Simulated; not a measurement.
Two members of one family (AlF3 adduct), computed with an electronic-structure code in the gas phase. The two geometries come from different levels. A negative affinity means that the extra electron isn't bound at that geometry and level; within about 0.2 eV of zero the sign isn't settled. Binding counts from free atoms in the multiplicity of their measured ground term, without zero-point energy. A dash marks a value that wasn't run or was left out as unsound. The structures are stationary points that may keep the symmetry of their start. Remarks come from the PBE and PBE0 runs and from stability tests at other levels; not every state was tested. A HOMO above zero means that the electron is unbound at that level and held by the basis, or that self-interaction error raises the level; the energy of removing that electron tells which. HOMO above LUMO (over both spins in singlets and doublets, within one spin in higher multiplets; at PBE or PBE0), or a gap under 0.15 eV within one spin, warns that the state may not be the lowest or that an electron is smeared out.

First: Al(CO)F3 (singlet, charge 0, r2SCAN-D4/def2-SVP geometry).

```xyz
6

Al    0.709   -0.398    0.046
C    -1.179    0.658   -0.077
O    -2.156    1.210   -0.140
F     0.430   -1.441   -1.214
F     0.517   -0.952    1.598
F     1.679    0.923   -0.214
```

```json
{"level": "PBE-D4/def2-TZVPD", "HOMO (eV)": "-9.08", "LUMO (eV)": "-4.17", "gap (eV)": "4.91", "vertical EA (eV)": "0.43", "binding per atom (eV)": "5.14"}
{"level": "B3LYP-D4/6-31G", "HOMO (eV)": "-10.38", "LUMO (eV)": "-3.61", "gap (eV)": "6.77", "vertical EA (eV)": "–", "binding per atom (eV)": "4.35"}
{"level": "PBE0-D4/def2-SVP", "HOMO (eV)": "-10.70", "LUMO (eV)": "-2.94", "gap (eV)": "7.77", "vertical EA (eV)": "–", "binding per atom (eV)": "4.94"}
{"level": "PBE0-D4/def2-TZVPD", "HOMO (eV)": "-11.13", "LUMO (eV)": "-3.02", "gap (eV)": "8.11", "vertical EA (eV)": "0.44", "binding per atom (eV)": "4.94"}
{"level": "LC-ωPBE/def2-TZVP", "HOMO (eV)": "-13.92", "LUMO (eV)": "-0.40", "gap (eV)": "13.53", "vertical EA (eV)": "–", "binding per atom (eV)": "5.03"}
```

Remarks: HOMO above zero (-1 doublet), gap within one spin near zero at PBE or PBE0 (-1 doublet).

Second: Al(H2S)F3 (singlet, charge 0, PBE-D4/def2-SVP geometry).

```xyz
7

Al   -0.482    0.024   -0.912
S     0.515    0.627    1.304
H    -0.006   -0.464    1.935
H     1.690   -0.020    1.051
F    -2.082    0.400   -0.598
F    -0.060   -1.598   -0.885
F     0.425    1.031   -1.895
```

What does the change do? Estimate second minus first.


```csv
level,Δ HOMO (eV),Δ LUMO (eV),Δ gap (eV),Δ vertical EA (eV),Δ binding per atom (eV)
PBE-D4/def2-TZVPD,0.54,1.90,1.36,-0.33,-1.24
B3LYP-D4/6-31G,0.57,2.44,1.88,–,-1.02
PBE0-D4/def2-SVP,0.81,2.14,1.33,–,-1.18
PBE0-D4/def2-TZVPD,1.10,1.75,0.65,-0.47,-1.14
LC-ωPBE/def2-TZVP,1.18,1.64,0.46,–,-1.19
```

Remarks: HOMO above zero (-1 doublet).

Timing: 18 timed runs behind this (inputs of 6 to 7 atoms) took 0.55 to 29 s of wall time each (median 2.1 s), on 4 threads of Arm Neoverse V1 or Intel Xeon at 2.6 GHz. Of these: B3LYP-D4/6-31G single point (2 runs, 6 to 7 atoms), 0.55 to 0.75 s each; PBE0-D4/def2-SVP single point (2 runs, 6 to 7 atoms), 0.7 to 0.9 s each; PBE0-D4/def2-TZVP single point (2 runs, 6 to 7 atoms), 1.4 to 2 s each; PBE-D4/def2-TZVPD single point (4 runs, 6 to 7 atoms), 1.6 to 10 s each; PBE-D4/def2-SVP relaxation (7 atoms), 6 s; r2SCAN-D4/def2-SVP relaxation (6 atoms), 11 s. Launch command: `dft run in.yaml --threads 4 --pin off --events-out ev --progress --plain --max-ram 3916MiB`. The times give a sense of scale, and aren't a controlled comparison. The hosts were shared, and the program was a development build.
